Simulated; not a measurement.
Correlation energies from several functionals, in hartree. Species: Ra [Rn] 7s2; Bi [Hg] 6p3; Ga2+ [Ar] 3d10 4s1; Yb [Xe] 4f14 6s2; Tc+ [Kr] 4d5 5s1. Method: non-relativistic Kohn-Sham, exchange-only LDA, spin-polarised, spherical densities, point nucleus; computed with a radial shooting solver on a logarithmic mesh with Libxc functionals. Every spin shell is full or empty, so the densities are truly spherical. Functionals are evaluated on that one density, not self-consistently.

| functional | Ra | Bi | Ga2+ | Yb | Tc+ |
|---|---|---|---|---|---|
| PW92 | -9.1798 | -8.6243 | -2.6601 | -7.1067 | -3.8775 |
| VWN5 | -9.2158 | -8.6596 | -2.6730 | -7.1363 | -3.8955 |
| Chachiyo | -9.0825 | -8.5299 | -2.6204 | -7.0247 | -3.8205 |
| PBE | -5.4232 | -5.0872 | -1.4010 | -4.1235 | -2.1136 |
| LYP | -4.7547 | -4.4749 | -1.4178 | -3.7346 | -2.0295 |
| PW91 | -5.8158 | -5.4563 | -1.5235 | -4.4314 | -2.2916 |
| AM05 | -8.6592 | -8.1329 | -2.4534 | -6.6734 | -3.6028 |
| TPSS | -5.4216 | -5.0824 | -1.4027 | -4.1241 | -2.1110 |
| SCAN | -5.4675 | -5.1217 | -1.4121 | -4.1959 | -2.1169 |
| r2SCAN | -5.4880 | -5.1394 | -1.4206 | -4.2147 | -2.1338 |
| Tao-Mo | -5.3044 | -4.9721 | -1.3372 | -4.0248 | -2.0311 |

Run times: 5 timed runs behind this needed 0.23 to 0.44 s of wall time each (median 0.42 s), on one thread (processor not recorded).
